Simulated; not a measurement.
Species: B23P23H52 rod of 10 cages (charge 0, multiplicity 1).

These are PBE-D3(BJ)/def2-SVP values and carry that method's errors. No frequencies were computed at this level.

Input:
```yaml
crystal:
  periodic: [false, false, false]
  atoms:
    - { symbol: B, position_ang: [1.705826, -0.576799, -0.630525] }
    - { symbol: P, position_ang: [0.543716, -1.69334, 0.523917] }
    - { symbol: P, position_ang: [0.552416, 0.5502, -1.716781] }
    - { symbol: P, position_ang: [2.831375, 0.563133, 0.527821] }
    - { symbol: B, position_ang: [-0.556654, -2.838839, -0.601467] }
    - { symbol: B, position_ang: [-0.594357, -0.586687, -2.868774] }
    - { symbol: B, position_ang: [-0.530878, -0.560338, 1.665022] }
    - { symbol: B, position_ang: [-0.569378, 1.659199, -0.602322] }
    - { symbol: B, position_ang: [1.665134, 1.713868, -2.88833] }
    - { symbol: B, position_ang: [1.665992, 1.708038, 1.702527] }
    - { symbol: B, position_ang: [4.002277, 1.702544, -0.6127] }
    - { symbol: P, position_ang: [-1.695193, -1.71235, -1.712272] }
    - { symbol: P, position_ang: [-1.712838, 0.575682, 0.560571] }
    - { symbol: P, position_ang: [0.543296, 0.560042, 2.797177] }
    - { symbol: P, position_ang: [0.551218, 2.816064, 0.503679] }
    - { symbol: P, position_ang: [2.87016, 2.845346, -1.716831] }
    - { symbol: B, position_ang: [-2.812201, -0.53618, -0.61474] }
    - { symbol: B, position_ang: [1.68292, 3.971554, -0.604143] }
    - { symbol: P, position_ang: [-1.698467, -3.942521, 0.522778] }
    - { symbol: P, position_ang: [-1.739732, -1.671367, 2.799624] }
    - { symbol: P, position_ang: [2.819687, 2.807902, 2.811353] }
    - { symbol: P, position_ang: [5.05994, 2.836762, 0.551419] }
    - { symbol: B, position_ang: [-2.836439, -2.862999, -2.832947] }
    - { symbol: B, position_ang: [-2.867023, -2.860873, 1.665845] }
    - { symbol: B, position_ang: [3.974831, 3.975711, -2.833435] }
    - { symbol: B, position_ang: [3.969984, 3.990694, 1.636236] }
    - { symbol: P, position_ang: [-3.996436, -1.729205, 0.561204] }
    - { symbol: P, position_ang: [2.822641, 5.119368, 0.569671] }
    - { symbol: B, position_ang: [-2.849612, -5.090103, -0.603305] }
    - { symbol: B, position_ang: [6.275023, 3.968466, -0.577257] }
    - { symbol: P, position_ang: [-3.992826, -3.952991, -1.737675] }
    - { symbol: P, position_ang: [5.116385, 5.090479, -1.744164] }
    - { symbol: B, position_ang: [-5.075929, -2.849827, -0.583882] }
    - { symbol: B, position_ang: [3.99105, 6.227864, -0.556938] }
    - { symbol: P, position_ang: [-3.965502, -4.000134, 2.850081] }
    - { symbol: P, position_ang: [5.10834, 5.069209, 2.789938] }
    - { symbol: P, position_ang: [-4.026132, -6.272181, 0.52763] }
    - { symbol: P, position_ang: [7.354253, 5.093066, 0.52067] }
    - { symbol: B, position_ang: [-5.148482, -5.098102, -2.851694] }
    - { symbol: B, position_ang: [-5.093802, -5.106533, 1.707817] }
    - { symbol: B, position_ang: [6.220187, 6.233579, 1.686517] }
    - { symbol: P, position_ang: [-6.221725, -3.999646, 0.538886] }
    - { symbol: P, position_ang: [5.099345, 7.363111, 0.559551] }
    - { symbol: B, position_ang: [-5.10897, -7.380538, -0.600829] }
    - { symbol: P, position_ang: [-6.251316, -6.235095, -1.7554] }
    - { symbol: B, position_ang: [-7.409876, -5.085282, -0.55994] }
    - { symbol: H, position_ang: [2.404693, -1.241804, -1.267019] }
    - { symbol: H, position_ang: [1.401914, -2.525057, 1.319545] }
    - { symbol: H, position_ang: [3.630866, -0.25057, 1.335967] }
    - { symbol: H, position_ang: [0.098463, -3.514342, -1.259174] }
    - { symbol: H, position_ang: [0.137464, -1.21973, -3.542526] }
    - { symbol: H, position_ang: [-1.247592, 0.119043, -3.585487] }
    - { symbol: H, position_ang: [-1.296491, 2.391385, -1.329106] }
    - { symbol: H, position_ang: [2.390027, 1.057811, -3.567283] }
    - { symbol: H, position_ang: [0.988647, 2.396941, -3.584972] }
    - { symbol: H, position_ang: [4.657958, 0.990517, -1.290721] }
    - { symbol: H, position_ang: [-2.547947, 1.375825, 1.378681] }
    - { symbol: H, position_ang: [-0.257169, 1.403094, 3.630345] }
    - { symbol: H, position_ang: [1.390149, -0.229691, 3.62297] }
    - { symbol: H, position_ang: [-0.242306, 3.671974, 1.381544] }
    - { symbol: H, position_ang: [-3.521652, 0.077117, -1.273924] }
    - { symbol: H, position_ang: [1.017565, 4.679078, -1.259619] }
    - { symbol: H, position_ang: [-0.868936, -4.810464, 1.370613] }
    - { symbol: H, position_ang: [-2.531749, -0.870518, 3.626681] }
    - { symbol: H, position_ang: [-0.87995, -2.553828, 3.654046] }
    - { symbol: H, position_ang: [1.962212, 3.625531, 3.627601] }
    - { symbol: H, position_ang: [3.706888, 2.000604, 3.638535] }
    - { symbol: H, position_ang: [5.936868, 2.004776, 1.361023] }
    - { symbol: H, position_ang: [-2.19734, -3.520014, -3.561085] }
    - { symbol: H, position_ang: [-3.557116, -2.15786, -3.524347] }
    - { symbol: H, position_ang: [4.651114, 3.259569, -3.533323] }
    - { symbol: H, position_ang: [3.283568, 4.664241, -3.547504] }
    - { symbol: H, position_ang: [-4.81311, -0.932869, 1.335291] }
    - { symbol: H, position_ang: [2.006044, 5.918331, 1.359024] }
    - { symbol: H, position_ang: [-2.185103, -5.776535, -1.245256] }
    - { symbol: H, position_ang: [6.915627, 3.251221, -1.260245] }
    - { symbol: H, position_ang: [5.932968, 5.880856, -2.547514] }
    - { symbol: H, position_ang: [-5.808751, -2.138337, -1.29001] }
    - { symbol: H, position_ang: [3.251631, 6.904062, -1.264516] }
    - { symbol: H, position_ang: [-4.817787, -3.162848, 3.682206] }
    - { symbol: H, position_ang: [-3.121534, -4.835436, 3.613575] }
    - { symbol: H, position_ang: [4.303705, 5.908682, 3.607408] }
    - { symbol: H, position_ang: [5.920672, 4.29295, 3.640362] }
    - { symbol: H, position_ang: [-3.150823, -7.060126, 1.371104] }
    - { symbol: H, position_ang: [8.208833, 4.296559, 1.37296] }
    - { symbol: H, position_ang: [8.170864, 5.956246, -0.244987] }
    - { symbol: H, position_ang: [-4.4406, -5.782528, -3.534879] }
    - { symbol: H, position_ang: [-5.797493, -4.431034, -3.531822] }
    - { symbol: H, position_ang: [-5.803829, -5.806942, 2.344591] }
    - { symbol: H, position_ang: [6.942014, 6.928061, 2.381641] }
    - { symbol: H, position_ang: [-7.014193, -3.148073, 1.36366] }
    - { symbol: H, position_ang: [4.317929, 8.195897, 1.364494] }
    - { symbol: H, position_ang: [5.905994, 8.186706, -0.250698] }
    - { symbol: H, position_ang: [-4.469832, -8.059026, -1.278958] }
    - { symbol: H, position_ang: [-5.792311, -8.054051, 0.08795] }
    - { symbol: H, position_ang: [-7.068426, -7.051091, -2.522589] }
    - { symbol: H, position_ang: [-8.069634, -4.432223, -1.270907] }
    - { symbol: H, position_ang: [-8.072857, -5.792513, 0.102444] }
basis:
  gaussian: { orbitals: def2-svp }
hamiltonian:
  xc: pbe
  dispersion: d3bj
relax:
  max_steps: 150
  f_tol: 0.02
scf:
  lower_state_search: "off"
```

Output:

```
[...]
relax step   2: F+E_penalty+E_count = -229868.18885944 eV  Δ(F+E_penalty+E_count) = -2.416e0 eV  max|allowed force component| = 7.769e-1 eV/Å  Δτ_max = 0.1935 Å  (37 SCF iters, accepted)
these checks for a lower state are left out or cut short: stability, starts, cluster_reference, orbital_swaps, neighbouring_geometries, increment
11319 factors; their error is unknown
mean field evaluation 32: about -229860.5624 eV, gradient 3.0e-3 eV
mean field -229860.56235797 eV, -8447.2198615702 hartree, gradient 2.0e-6 eV, S^2 0.000000; 0 other end points of the search recorded, 0 dependent functions left out
reference -229860.56247819 eV, -8447.2198659883 hartree; 256, 256 occupied and 740, 740 virtual orbitals, 11319 factors
relax step   3: F+E_penalty+E_count = -229868.53661783 eV  Δ(F+E_penalty+E_count) = -3.478e-1 eV  max|allowed force component| = 1.078e-1 eV/Å  Δτ_max = 0.0853 Å  (26 SCF iters, accepted)
these checks for a lower state are left out or cut short: stability, starts, cluster_reference, orbital_swaps, neighbouring_geometries, increment
11319 factors; their error is unknown
mean field -229860.52925956 eV, -8447.2186452260 hartree, gradient 1.7e-6 eV, S^2 0.000000; 0 other end points of the search recorded, 0 dependent functions left out
reference -229860.52938001 eV, -8447.2186496526 hartree; 256, 256 occupied and 740, 740 virtual orbitals, 11319 factors
relax step   4: F+E_penalty+E_count = -229868.49868155 eV  Δ(F+E_penalty+E_count) = +3.794e-2 eV  max|allowed force component| = 2.167e-1 eV/Å  Δτ_max = 0.0712 Å  (26 SCF iters, rejected (line search))
these checks for a lower state are left out or cut short: stability, starts, cluster_reference, orbital_swaps, neighbouring_geometries, increment
11319 factors; their error is unknown
mean field -229860.57689464 eV, -8447.2203957831 hartree, gradient 1.7e-6 eV, S^2 0.000000; 0 other end points of the search recorded, 0 dependent functions left out
reference -229860.57701495 eV, -8447.2204002044 hartree; 256, 256 occupied and 740, 740 virtual orbitals, 11319 factors
relax step   5: F+E_penalty+E_count = -229868.54985526 eV  Δ(F+E_penalty+E_count) = -1.324e-2 eV  max|allowed force component| = 3.974e-2 eV/Å  Δτ_max = 0.0356 Å  (27 SCF iters, accepted)
these checks for a lower state are left out or cut short: stability, starts, cluster_reference, orbital_swaps, neighbouring_geometries, increment
11319 factors; their error is unknown
mean field evaluation 64: about -229860.5792 eV, gradient 1.7e-6 eV
mean field -229860.57924180 eV, -8447.2204820396 hartree, gradient 1.7e-6 eV, S^2 0.000000; 0 other end points of the search recorded, 0 dependent functions left out
reference -229860.57936227 eV, -8447.2204864667 hartree; 256, 256 occupied and 740, 740 virtual orbitals, 11319 factors
relax step   6: F+E_penalty+E_count = -229868.54984034 eV  Δ(F+E_penalty+E_count) = +1.492e-5 eV  max|allowed force component| = 5.332e-2 eV/Å  Δτ_max = 0.0797 Å  (26 SCF iters, rejected (line search))
these checks for a lower state are left out or cut short: stability, starts, cluster_reference, orbital_swaps, neighbouring_geometries, increment
11319 factors; their error is unknown
mean field -229860.58194907 eV, -8447.2205815298 hartree, gradient 1.7e-6 eV, S^2 0.000000; 0 other end points of the search recorded, 0 dependent functions left out
reference -229860.58206948 eV, -8447.2205859550 hartree; 256, 256 occupied and 740, 740 virtual orbitals, 11319 factors
relax step   7: F+E_penalty+E_count = -229868.55517713 eV  Δ(F+E_penalty+E_count) = -5.322e-3 eV  max|allowed force component| = 1.528e-2 eV/Å  Δτ_max = 0.0265 Å  (27 SCF iters, accepted)
Total energy: -229868.55529754 eV, -8447.5135966818 hartree
Atom 0 at     1.686771    -0.568593    -0.641244 Å, force    -0.002593    -0.005299    -0.001510 eV/Å
Atom 1 at     0.530594    -1.709707     0.441953 Å, force    -0.001819    -0.006954    -0.001441 eV/Å
Atom 2 at     0.567979     0.574912    -1.798238 Å, force     0.000795     0.001020    -0.001233 eV/Å
Atom 3 at     2.816848     0.577217     0.457688 Å, force     0.002997    -0.000261    -0.001406 eV/Å
Atom 4 at    -0.606345    -2.864160    -0.643070 Å, force     0.004099     0.001002     0.001523 eV/Å
Atom 5 at    -0.582667    -0.576127    -2.903329 Å, force    -0.000133     0.000741     0.002755 eV/Å
Atom 6 at    -0.593571    -0.596079     1.624387 Å, force    -0.004616    -0.007035    -0.002545 eV/Å
Atom 7 at    -0.573236     1.690658    -0.635787 Å, force    -0.001197     0.001709    -0.004480 eV/Å
Atom 8 at     1.714068     1.725069    -2.892708 Å, force     0.003158     0.001020     0.000933 eV/Å
Atom 9 at     1.689989     1.689988     1.639595 Å, force    -0.003184    -0.002084     0.002598 eV/Å
Atom 10 at     3.980001     1.720083    -0.618982 Å, force     0.000911    -0.000515     0.003869 eV/Å
Atom 11 at    -1.728232    -1.722134    -1.799970 Å, force    -0.004067    -0.002753     0.003133 eV/Å
Atom 12 at    -1.710273     0.531351     0.448048 Å, force    -0.005422    -0.004860    -0.003742 eV/Å
Atom 13 at     0.539123     0.536414     2.706580 Å, force     0.003178     0.004900    -0.007219 eV/Å
Atom 14 at     0.575878     2.819587     0.461369 Å, force     0.000074     0.005400    -0.001867 eV/Å
Atom 15 at     2.860936     2.865659    -1.774471 Å, force    -0.002844    -0.001131     0.003104 eV/Å
Atom 16 at    -2.866735    -0.602702    -0.637154 Å, force    -0.002832     0.004334     0.004469 eV/Å
Atom 17 at     1.717677     3.984119    -0.615957 Å, force     0.000343    -0.000941     0.004923 eV/Å
Atom 18 at    -1.761097    -3.997622     0.450027 Å, force     0.000744    -0.001341    -0.004410 eV/Å
Atom 19 at    -1.739532    -1.746105     2.696402 Å, force     0.006522     0.007439     0.005131 eV/Å
Atom 20 at     2.821109     2.819017     2.731940 Å, force     0.000146     0.003514    -0.007870 eV/Å
Atom 21 at     5.101248     2.859688     0.496151 Å, force    -0.000628    -0.001950    -0.001194 eV/Å
Atom 22 at    -2.891708    -2.877833    -2.888252 Å, force     0.000951     0.000622    -0.003091 eV/Å
Atom 23 at    -2.880607    -2.882313     1.634342 Å, force    -0.002890    -0.002472    -0.000835 eV/Å
Atom 24 at     4.001238     4.002727    -2.897527 Å, force     0.005298     0.006919     0.005503 eV/Å
Atom 25 at     3.983287     3.983132     1.683854 Å, force     0.004241     0.003595     0.003282 eV/Å
Atom 26 at    -3.999144    -1.758031     0.457504 Å, force     0.000558     0.005439    -0.005501 eV/Å
Atom 27 at     2.860089     5.103491     0.498303 Å, force     0.000488    -0.000772    -0.004696 eV/Å
Atom 28 at    -2.908495    -5.169099    -0.609419 Å, force    -0.001338    -0.002258     0.000562 eV/Å
Atom 29 at     6.283028     3.993442    -0.590917 Å, force    -0.005305    -0.004636    -0.001404 eV/Å
Atom 30 at    -4.030009    -4.016695    -1.765757 Å, force     0.004006     0.003097     0.001834 eV/Å
Atom 31 at     5.098050     5.098015    -1.713250 Å, force     0.000398     0.003935     0.003602 eV/Å
Atom 32 at    -5.177362    -2.898897    -0.600765 Å, force     0.001420    -0.002795    -0.001835 eV/Å
Atom 33 at     3.995433     6.283641    -0.589452 Å, force    -0.004416    -0.005945    -0.002852 eV/Å
Atom 34 at    -4.017651    -4.025770     2.722981 Å, force    -0.004029    -0.002726    -0.015278 eV/Å
Atom 35 at     5.118096     5.116962     2.777894 Å, force    -0.001698    -0.003451     0.000766 eV/Å
Atom 36 at    -4.059889    -6.285711     0.510590 Å, force     0.003373     0.002559     0.005490 eV/Å
Atom 37 at     7.344599     5.122457     0.571949 Å, force    -0.000108    -0.000615     0.003044 eV/Å
Atom 38 at    -5.188839    -5.174650    -2.867179 Å, force    -0.004321    -0.003668    -0.002454 eV/Å
Atom 39 at    -5.180713    -5.180664     1.695305 Å, force    -0.002202    -0.003432     0.004229 eV/Å
Atom 40 at     6.297589     6.293729     1.746726 Å, force    -0.004221    -0.006955     0.000659 eV/Å
Atom 41 at    -6.289226    -4.053954     0.519924 Å, force     0.001245     0.004575     0.002186 eV/Å
Atom 42 at     5.128661     7.342865     0.571565 Å, force    -0.000686     0.004671     0.003656 eV/Å
Atom 43 at    -5.193939    -7.484909    -0.547793 Å, force    -0.000216    -0.001214    -0.000522 eV/Å
Atom 44 at    -6.271341    -6.257315    -1.643917 Å, force    -0.002429    -0.003892     0.004246 eV/Å
Atom 45 at    -7.493094    -5.181826    -0.539415 Å, force    -0.001366    -0.003014     0.002773 eV/Å
Atom 46 at     2.432549    -1.269129    -1.309213 Å, force     0.004057     0.001683    -0.002096 eV/Å
Atom 47 at     1.345290    -2.453739     1.373267 Å, force     0.000369     0.002437     0.001349 eV/Å
Atom 48 at     3.632611    -0.168743     1.384852 Å, force    -0.000120     0.002792     0.001004 eV/Å
Atom 49 at     0.140738    -3.562878    -1.313048 Å, force    -0.004906     0.000680     0.000214 eV/Å
Atom 50 at     0.175275    -1.281807    -3.559952 Å, force    -0.000018     0.002127    -0.000146 eV/Å
Atom 51 at    -1.288434     0.180354    -3.561264 Å, force     0.001433     0.002928    -0.000641 eV/Å
Atom 52 at    -1.275948     2.437237    -1.300757 Å, force     0.001684     0.001864    -0.000061 eV/Å
Atom 53 at     2.478549     1.029003    -3.550110 Å, force     0.000243    -0.002548    -0.003332 eV/Å
Atom 54 at     1.015372     2.494333    -3.541799 Å, force    -0.001947    -0.000395    -0.003773 eV/Å
Atom 55 at     4.727324     1.022270    -1.286963 Å, force     0.000889     0.000637     0.000482 eV/Å
Atom 56 at    -2.452615     1.342405     1.383404 Å, force     0.000107     0.004507     0.004791 eV/Å
Atom 57 at    -0.208734     1.341384     3.629918 Å, force     0.000802     0.000042    -0.000505 eV/Å
Atom 58 at     1.346246    -0.210012     3.629234 Å, force     0.000155    -0.000115    -0.001214 eV/Å
Atom 59 at    -0.167348     3.635698     1.390617 Å, force     0.003595    -0.003895     0.000697 eV/Å
Atom 60 at    -3.566184     0.146676    -1.303760 Å, force    -0.001072    -0.005489    -0.000150 eV/Å
Atom 61 at     1.018762     4.732567    -1.281522 Å, force     0.001101     0.000293    -0.000539 eV/Å
Atom 62 at    -0.939993    -4.738036     1.378827 Å, force    -0.003157     0.003320    -0.000114 eV/Å
Atom 63 at    -2.476581    -0.936017     3.624930 Å, force     0.002970     0.002210     0.003887 eV/Å
Atom 64 at    -0.925811    -2.488550     3.617377 Å, force     0.003494     0.004604     0.004296 eV/Å
Atom 65 at     2.068538     3.619284     3.653746 Å, force    -0.000285     0.000315     0.003622 eV/Å
Atom 66 at     3.623634     2.065085     3.650625 Å, force     0.000453    -0.000899     0.003921 eV/Å
Atom 67 at     5.935031     2.120121     1.409136 Å, force     0.001290     0.002625    -0.003365 eV/Å
Atom 68 at    -2.142414    -3.588653    -3.550744 Å, force    -0.003308    -0.000983    -0.001334 eV/Å
Atom 69 at    -3.601374    -2.121886    -3.544413 Å, force    -0.002863    -0.004751    -0.002038 eV/Å
Atom 70 at     4.770631     3.300542    -3.538759 Å, force     0.001951    -0.001325    -0.002922 eV/Å
Atom 71 at     3.302137     4.771774    -3.542668 Å, force     0.000726     0.002721     0.000932 eV/Å
Atom 72 at    -4.735179    -0.937928     1.390836 Å, force     0.007685    -0.002507    -0.000841 eV/Å
Atom 73 at     2.123508     5.938974     1.412042 Å, force     0.001607     0.000354    -0.001544 eV/Å
Atom 74 at    -2.160801    -5.857562    -1.290414 Å, force     0.002185    -0.004757    -0.002754 eV/Å
Atom 75 at     7.003208     3.283586    -1.271647 Å, force     0.005087    -0.000546     0.002477 eV/Å
Atom 76 at     5.984700     5.984297    -2.414025 Å, force     0.001099     0.001036    -0.003172 eV/Å
Atom 77 at    -5.868880    -2.147322    -1.274680 Å, force    -0.001608    -0.000729    -0.001988 eV/Å
Atom 78 at     3.286899     7.005584    -1.269896 Å, force    -0.000062     0.003564     0.004735 eV/Å
Atom 79 at    -4.708616    -3.181926     3.657970 Å, force     0.001532     0.004637    -0.001406 eV/Å
Atom 80 at    -3.167021    -4.726716     3.644222 Å, force     0.005210     0.004323     0.000093 eV/Å
Atom 81 at     4.349969     5.905376     3.692334 Å, force     0.002182    -0.002177    -0.000546 eV/Å
Atom 82 at     5.904881     4.349000     3.693866 Å, force    -0.002232     0.001466    -0.000489 eV/Å
Atom 83 at    -3.218809    -7.043640     1.398142 Å, force    -0.000017    -0.001986    -0.000902 eV/Å
Atom 84 at     8.272380     4.402936     1.389474 Å, force     0.000169     0.001128     0.000420 eV/Å
Atom 85 at     8.242878     5.957205    -0.161411 Å, force     0.001350     0.001315     0.000339 eV/Å
Atom 86 at    -4.440925    -5.891370    -3.526469 Å, force    -0.002147    -0.004127    -0.000881 eV/Å
Atom 87 at    -5.905388    -4.428862    -3.529049 Å, force    -0.002161     0.001228     0.002001 eV/Å
Atom 88 at    -5.846017    -5.848982     2.472742 Å, force    -0.001739    -0.001153     0.000821 eV/Å
Atom 89 at     6.984569     6.978089     2.482508 Å, force    -0.001609     0.001639     0.000374 eV/Å
Atom 90 at    -7.043106    -3.215211     1.413013 Å, force    -0.002739    -0.001100     0.000649 eV/Å
Atom 91 at     4.413552     8.274638     1.388522 Å, force     0.001019    -0.000959     0.000158 eV/Å
Atom 92 at     5.965520     8.237208    -0.164420 Å, force     0.000224    -0.000074     0.001722 eV/Å
Atom 93 at    -4.439519    -8.155113    -1.246904 Å, force    -0.001653     0.001134     0.001878 eV/Å
Atom 94 at    -5.890079    -8.120856     0.238976 Å, force    -0.001467     0.001617     0.001314 eV/Å
Atom 95 at    -7.119484    -7.100505    -2.431591 Å, force     0.000477    -0.000536    -0.002013 eV/Å
Atom 96 at    -8.164467    -4.423290    -1.232706 Å, force    -0.000821    -0.000783    -0.000223 eV/Å
Atom 97 at    -8.127232    -5.880706     0.246450 Å, force     0.000402    -0.000915    -0.000077 eV/Å
Dipole moment:     7.614448     7.594100     6.381142 e Å
Checks for a lower state left out: stability, starts, cluster_reference, orbital_swaps, neighbouring_geometries, increment
```

Cost: roughly 23 core-minutes.
